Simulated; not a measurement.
Values are calculated unless marked as measured or tabulated.
U III, 90 electrons, occupied as [Hg] 5f4 6p5.5 6d0.5 (fractional occupations, a model configuration).

Level of theory: Dirac Kohn-Sham, LDA (Slater exchange, Perdew-Wang correlation), spin-unpolarised, spherical densities, point nucleus; open shells are shared between the two j in proportion to 2j + 1 (a radial shooting solver on a logarithmic mesh with Libxc functionals).

Energy parts (hartree):
part                       energy
total                 -28067.6969
kinetic                34436.2771
electron-nucleus      -72477.7285
Hartree                10438.0299
exchange-correlation    -464.2755

Orbitals (lengths in bohr, moments of r in powers of bohr; <r^-3> diverges for s and p1/2):
orbital,occ.,eigenvalue (hartree),<r^-3>
1s1/2,2,-4254.118,-
2s1/2,2,-794.8293,-
2p1/2,2,-766.4562,-
2p3/2,4,-625.8549,35310
3s1/2,2,-200.8807,-
3p1/2,2,-187.9953,-
3p3/2,4,-155.6024,8753
3d3/2,4,-135.1979,1559
3d5/2,6,-128.6246,1200
4s1/2,2,-51.41951,-
4p1/2,2,-45.62280,-
4p3/2,4,-37.16885,2308
4d3/2,4,-27.93622,385.5
4d5/2,6,-26.38211,288.6
4f5/2,6,-14.23662,71.17
4f7/2,8,-13.83177,66.60
5s1/2,2,-11.72118,-
5p1/2,2,-9.46972,-
5p3/2,4,-7.46054,545.8
5d3/2,4,-4.17610,74.83
5d5/2,6,-3.88002,55.15
6s1/2,2,-2.17783,-
6p1/2,1.83333,-1.53526,-
6p3/2,3.66667,-1.21369,83.75
5f5/2,1.71429,-0.55145,5.475
7s1/2,0,-0.54224,-
5f7/2,2.28571,-0.52226,4.941
6d3/2,0.2,-0.52127,6.081
6d5/2,0.3,-0.49767,4.378
7p1/2,0,-0.40083,-
7p3/2,0,-0.35112,13.72

The highest occupied level is 6d5/2 at -13.542 eV. The configuration is held as typed, so some empty levels lie below it. Summed over all electrons, <r^2> = 60.31 bohr^2, which gives a Langevin (diamagnetic) susceptibility term of -47.8 x 10^-6 cm^3/mol.

The calculation behind this took 0.24 s of wall time on one thread (processor not recorded).
